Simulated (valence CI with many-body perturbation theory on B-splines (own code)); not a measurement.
Values are calculated unless marked as measured or tabulated.
Mt36+: what the settings do

Level of theory: relativistic CI+MBPT: five valence electrons over a frozen Dirac-Fock core [Xe] 4f14, radial functions for each j: 6 s, 6 p, 5 d, 5 f, 1 g, with the one-electron correlation potential Σ1, the two-electron term Σ2, the three-electron term Σ3, Breit, model QED; selected CI, second order for the rest, scaled by the run's own slope (own B-spline code, finite nucleus).

The last digits are not significant, and no measured levels were compared; by estimate large intervals hold to a few tenths of a per cent, small ones and those within an open d or f shell to about a per cent. Only levels of the ground parity were solved; by the run's estimate the other parity begins above the list, which can be wrong where configurations are misplaced.

The reference run has the lowest level (5d3/2^4 5d5/2) J=5/2 and an ionisation energy of 1235.68 eV. Its largest variational space holds 9999 state functions.

Levels are named by their leading jj configuration (3d3/2^4 stands for four electrons in 3d with j = 3/2), which in mixed levels can hold well under half, so a name can repeat and another be missing. Letters in brackets count levels of one name in rising energy.

Changed runs:
A. cutoff of virtual states (hartree) 23762 → 93000; averaging of valence orbitals over low configurations on → off
B. QED terms on → off
C. factor on the speed of light 1 → 10; QED terms on → off
D. correlating orbitals by l 3 3 3 3 1 → 0 0 0 0 0 (bad on purpose)

Excitation energies of the reference run in cm⁻¹, and shifts in cm⁻¹:

| Level | Reference | A | B | D |
| --- | --- | --- | --- | --- |
| (5d3/2^3 5d5/2^2) J=5/2 [a] | 232782 | +12 | -576 | -705 |
| (5d3/2^3 5d5/2^2) J=7/2 [a] | 261430 | +10 | -571 | +259 |
| (5d3/2^3 5d5/2^2) J=3/2 [a] | 265340 | +9.4 | -573 | +241 |
| (5d3/2^3 5d5/2^2) J=11/2 | 268845 | +15 | -572 | +261 |
| (5d3/2^3 5d5/2^2) J=9/2 | 279713 | -16 | -575 | +775 |
| (5d3/2^3 5d5/2^2) J=5/2 [b] | 288200 | +9.1 | -578 | +1235 |
| (5d3/2^3 5d5/2^2) J=1/2 | 297919 | +10 | -588 | +1446 |
| (5d3/2^3 5d5/2^2) J=7/2 [b] | 298361 | +9.3 | -574 | +1339 |
| (5d3/2^3 5d5/2^2) J=3/2 [b] | 342560 | -1.9 | -590 | +2170 |
| (5d3/2^2 5d5/2^3) J=5/2 [a] | 491282 | +20 | -1143 | -680 |
| (5d3/2^2 5d5/2^3) J=7/2 [a] | 514085 | +21 | -1148 | +88 |
| (5d3/2^2 5d5/2^3) J=11/2 | 518932 | +27 | -1148 | +71 |
| Ionisation energy (eV) | 1235.68 | +0.0055 | -0.04 | -0.18 |

Run C ends with another lowest level, (5d3/2^2 5d5/2^3) J=5/2, and an ionisation energy of 1255.31 eV.

Cost: 5 timed runs behind this took 38 to 86 s of wall time each (median 77 s), on one thread of Arm Neoverse V2. The hosts were shared with other jobs, which can slow a run.
